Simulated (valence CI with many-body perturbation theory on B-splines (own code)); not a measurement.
Hs86+: one-electron terms

Calculated by relativistic CI+MBPT: four valence electrons over a frozen Dirac-Fock core [Ar], radial functions for each j: 7 s, 7 p, 8 d, 6 f, 4 g, 1 h, with the one-electron correlation potential Σ1 (screened to all orders), the two-electron term Σ2, the three-electron term Σ3, Breit, model QED; selected single and double excitations, second order for the rest, scaled by the run's own slope (own B-spline code, finite nucleus).

No measured spectrum was set against this ion. As an estimate, large intervals hold to a few tenths of a per cent, small ones and those within an open d or f shell to about a per cent. Excitations out of the core, of the other parity, are not computed and may begin above about 405 eV (a cautious bound); beyond it only levels of the ground parity were kept, without lifetimes. Only levels of the ground parity were solved; by the run's estimate the other parity begins above the list, which can be wrong where configurations are misplaced.

These are the spectroscopic orbitals of the CI (the correlating ones are not listed), shaped by the core and the other valence electrons. h is the expectation value of the core's Dirac-Fock operator, without the valence repulsion; Σ1 is computed up to l = 3 at one energy for each symmetry, that of its lowest orbital but kept below the first core excitation, so for empty shells it is not the orbital's own correlation shift; Breit and QED include the response of the core.

```tsv
Orbital	h (hartree)	Σ1 (cm⁻¹)	Breit (cm⁻¹)	QED (cm⁻¹)	⟨r⟩ (bohr)
4s1/2	-320.69	-10677	80527	61817	0.2137
5s1/2	-195.8	-3966	37611	29991	0.3508
6s1/2	-131.79	-1967	20195	16625	0.5226
4p1/2	-314.8	-12743	127537	13899	0.2071
5p1/2	-192.9	-4691	60966	6801	0.3455
6p1/2	-130.16	-2343	32410	3788	0.5188
4p3/2	-280.75	-9908	53670	14197	0.2345
5p3/2	-176.25	-3951	26901	7216	0.3797
6p3/2	-120.8	-2029	18061	4116	0.5601
3d3/2	-500.01	-24965	132898	-5386	0.1026
4d3/2	-273.43	-12780	51728	-997	0.2174
5d3/2	-172.69	-5074	25694	-328	0.3656
3d5/2	-483.45	-17595	71746	2164	0.1081
4d5/2	-266.79	-10960	28442	1723	0.2241
5d5/2	-169.33	-4218	14141	1008	0.3738
4f5/2	-260.71	-30250	10860	-2025	0.1955
5f5/2	-166.51	-11522	4835	-955	0.3471
4f7/2	-258.1	-19744	3079	-472	0.1987
5f7/2	-165.13	-7654	1659	-166	0.3510
5g7/2	-163.52		1058	-354	0.3101
5g9/2	-162.8		120	55.6	0.3123
```

Among the shells of the start configuration 3d4, Σ1 is largest in size for 3d3/2, where it is 0.023 % of h.

Lowest root of each symmetry, sizes in configuration state functions:

```tsv
J	Parity	Roots	Reference	Variational	Second order	Change by selected CI (cm⁻¹)	Change by second order (cm⁻¹)
0	even	3	39	3976	7025	-17263	-1
1	even	2	94	9688	2348	-14473	-1
2	even	3	136	14436	3204	-16667	-2
3	even	3	137	15579	4056	-16650	-2
4	even	3	123	15324	3672	-15181	-1
5	even	1	88	11292	4547	-12954	-5
6	even	1	56	8956	3000	-12807	-4
```

The calculation behind this took 18 s of wall time on one thread of Intel Xeon at 2.3 GHz. The host was shared with other jobs.
